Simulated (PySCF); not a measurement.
## Spectroscopy problems

All values are calculated (PySCF): coordinates at the PBE0-D3(BJ)/def2-SVP level, shieldings: GIAO PBE0/pcSseg-1. Fast rotation and ring inversion assumed for equivalent nuclei, no solvent, non-relativistic, single conformer.

δ = σ(ref) − σ, references computed at the same level: ¹H (31.27 ppm) and ¹³C (184.41 ppm) against TMS. Where no couplings were computed, multiplicities follow the n + 1 count of equivalent neighbours, and m marks all less simple cases (inequivalent or close neighbours, rings, F or P nearby). Shifts are as computed. Against solution values, carbons near 30 ppm lie about +2 ppm off and those near 130 ppm about +5 ppm. Of 1309 compounds with measured shifts, 239 miss one by over three times the rms of a fit or turn the order of signals round; such compounds aren't used in these exercises.

Question: C₄H₁₆AlNSi. ¹H NMR (400 MHz, computed): δ 4.10 (t, 3H), 4.00 (br, 2H), 2.39 (s, 9H), -0.96 (m, 2H). ¹³C{¹H} NMR (computed): δ 47.5 (CH3), -19.1 (CH2). Identify the compound.

Answer: `C[N+](C)(C)[AlH2-][CH2][SiH3]`. 2 carbon signals for 4 carbons: some carbons are equivalent by symmetry or fast rotation. Carbon types of the structure: 1 × CH2, 3 × CH3, leaving 5 H on heteroatoms. δC 47.5: methyl carbon bonded to N; deshielded by the electronegative neighbour. δC -19.1: sp3 CH2 bonded to Al and Si; an electropositive neighbour leaves it electron-rich and shielded. δH 2.39: hydrogen on a methyl carbon bonded to N; its carbon carries N, which withdraws density. δH -0.96: hydrogen on an sp3 CH2 bonded to Al and Si; an electropositive neighbour shields it, as in TMS itself.

The shifts were computed for this structure.

Question: C₃H₁₆Si₄. ¹H NMR (400 MHz, computed): δ 3.62 (s, 9H), 1.14 (m, 6H), 1.07 (m, 1H). ¹³C{¹H} NMR (computed): δ 23.1, 14.6. What is it?

Answer: `CC(C)[Si]([SiH3])([SiH3])[SiH3]`. The formula gives 0 degrees of unsaturation. 2 carbon signals for 3 carbons: some carbons are equivalent by symmetry or fast rotation. Carbon types of the structure: 1 × CH, 2 × CH3, leaving 9 H on heteroatoms. δC 23.1: methyl carbon; aliphatic region, no heteroatom directly attached. δC 14.6: sp3 CH bonded to Si. δH 1.14: hydrogen on a methyl carbon. δH 1.07: hydrogen on an sp3 CH bonded to Si.

The data come from this structure; uniqueness wasn't tested.

Of two timed runs behind this (PBE0/pcSseg-1 NMR shielding; inputs of 23 atoms), the shorter took 1.7 min of wall time and the longer 1.9 min, on one thread of Arm Neoverse N1. The hosts were shared, so the times are rough.
